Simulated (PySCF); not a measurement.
## Worked example: oscillator strength and radiative lifetime

B(Cl)(OH)2(NH3) (BClH5NO2), SMILES N.OB(O)Cl (of its parts, which are bonded in the computed structure), neutral, multiplicity 1.

The structure is a stationary point at PBE0-D3(BJ)/def2-SVP. Other conformers were not sampled.

TDDFT-PBE/def2-SVPD (PySCF) puts the first singlet state with f over 0.02 at 5.90 eV (vertical), with the transition dipole (-0.594, 0.185, 0.194) in atomic units.

Q: Find the oscillator strength, the wavelength and the radiative lifetime that this transition would have in vacuum if emission retraced absorption.

A: 
|μ|² = 0.4247 au, so |μ| = 1.66 D. ΔE = 5.90/27.211 = 0.2168 hartree. f = (2/3) ΔE |μ|² = 0.061 (the program prints 0.061).
λ = 1239.84/5.90 = 210 nm; ν = 47587 cm⁻¹.
Einstein's coefficient A = 0.6670 ν² f s⁻¹ (ν in cm⁻¹) = 9.3e7 s⁻¹, so τ = 1/A = 11 ns. This state is S3; the lower singlets have f = 0.006, 0.015. The figure is the radiative limit of this one transition; relaxation, internal conversion, crossing to triplets and a medium change what is measured.
